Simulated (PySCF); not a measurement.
# Substituent chemical shifts

Parent skeleton `[CH3:1][N+:2]1([CH3:3])[CH2:4][CH2:5][CH2:6][AlH2-:7]1`; one hydrogen on atom 4 is replaced by X. Hydrogens on one atom are averaged.

A single conformation, rapidly exchanging positions averaged, no relativistic terms, gas phase. σ from GIAO-PBE0/pcSseg-1; coordinates at the PBE0-D3(BJ)/def2-SVP level; PySCF 2.14.

δ = σ(ref) − σ, references computed at the same level: TMS for ¹³C, ¹H; NH3 for ¹⁵N; ²⁷Al vs AlH4-.

Parent (X = H): C1 47.3, N2 49.8, C3 47.3, C4 65.3, C5 26.7, C6 3.4, Al7 100.0, H(C1) 2.34, H(C3) 2.34 ppm. Effects are Δδ = δ(X) − δ(H), positive for deshielding.

Question: Order these by the shift of Al7, most shielded first.
A. X = OSiH3
B. X = B(OH)2
C. X = CHF2

Answer: A (-4.3 ppm), B (+2.6 ppm), C (+11.8 ppm).

Question: Order these by the shift of C1, most shielded first.
A. X = CHF2
B. X = vinyl
C. X = ethynyl
D. X = OSiH3

Answer: C (-9.0 ppm), A (-7.0 ppm), D (-5.1 ppm), B (-0.8 ppm).

Question: Order these by the shift of C5, most shielded first.
A. X = OSiH3
B. X = OCHO
C. X = BF2
D. X = ethynyl

Answer: C (+0.9 ppm), B (+3.9 ppm), A (+5.5 ppm), D (+7.5 ppm).

Experimental scales use liquid or dissolved standards, which lie at an offset from isolated NH3 (liquid NH3: subtract about 20 ppm).

Run times: 10 timed runs behind this (PBE0/pcSseg-1 NMR shielding; inputs of 21 to 28 atoms) took 31 s to 2.2 min of wall time each (median 65 s), on one thread of various Arm Neoverse processors (where recorded). Some hosts were shared, so the times are rough.
